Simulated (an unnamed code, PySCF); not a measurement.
Ga(F)2(OH)(OH2) (F2GaH3O2), SMILES O.[F][Ga]([F])[OH] (of its parts, which are bonded in the computed structure), neutral, multiplicity 1. Atoms are numbered in the order given.

```xyz
8

Ga     0.2130    -0.0560    -0.0764
F      1.0160     1.4519     0.3449
F      1.0352    -1.5299     0.3818
O     -0.9671    -0.0617    -1.4187
H     -0.8873    -0.8039    -2.0251
O     -1.2856     0.3366     1.2787
H     -2.0590     0.4245     0.6980
H     -1.0961     1.2196     1.6314
```

Geometry optimised at PBE0-D3(BJ)/def2-SVP. The structure was generated by enumeration; whether it is a known compound was not checked. One conformer was computed; it need not be the lowest.

Two levels are set side by side: PBE-D3(BJ)/def2-SVP (unnamed code) and PBE0-D3(BJ)/def2-SVP (unnamed code). Each level has its own optimised geometry; the coordinates shown are those of the second. Frequencies come from the Hessian of PySCF at each geometry. Differences are taken from unrounded values.

```tsv
quantity	PBE0-D3(BJ)	PBE-D3(BJ)	PBE-D3(BJ) minus PBE0-D3(BJ)
mean bond length (Å)	1.465	1.485	0.020
bond Ga1–F2 (Å)	1.760	1.776	0.016
bond Ga1–F3 (Å)	1.749	1.765	0.017
bond Ga1–O4 (Å)	1.787	1.815	0.028
bond Ga1–O6 (Å)	2.058	2.097	0.039
bond O4–H5 (Å)	0.962	0.974	0.012
bond O6–H7 (Å)	0.971	0.987	0.016
bond O6–H8 (Å)	0.970	0.981	0.012
highest harmonic wavenumber (cm⁻¹)	3931	3748	-182
mean harmonic wavenumber (cm⁻¹)	1057	1016	-41
zero-point energy (kcal/mol)	27.21	26.14	-1.07
```

Exact exchange shortens and stiffens bonds; PBE has none. Differences between two approximate levels are no errors against the true value.
